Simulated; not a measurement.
Values are calculated unless marked as measured or tabulated.
Species: neutral astatine. Configuration: [Hg] 6p5. Code: a radial shooting solver on a logarithmic mesh with Libxc functionals. Model: scalar-relativistic Kohn-Sham, PW91, spin-polarised, spherical densities, finite nucleus; open shells are filled with parallel spins first (spin-orbit coupling, left out, can overturn this in heavy ions); Fermi nuclear charge, rms radius 5.5391 fm.

Unscreened Slater integrals over Kohn-Sham orbitals (hartree). They are taken over the spin-up orbitals.

integral      value
F0(6p,6p)   0.34473
F2(6p,6p)   0.18421
F0(6p,6s)   0.38852
G1(6p,6s)   0.23234
F0(6p,5d)   0.43112
F2(6p,5d)   0.12891
G1(6p,5d)  0.044021
G3(6p,5d)  0.038492
F0(6s,6s)   0.46063
F0(6s,5d)   0.54825
G2(6s,5d)   0.10467
F0(5d,5d)   0.80236
F2(5d,5d)   0.42219
F4(5d,5d)   0.28397

Derived for the open shells (J is the average intra-shell exchange parameter used in DFT+U). 6p: J = F2/5 = 0.03684 hartree.

The run behind this took 0.31 s on one thread (processor not recorded).
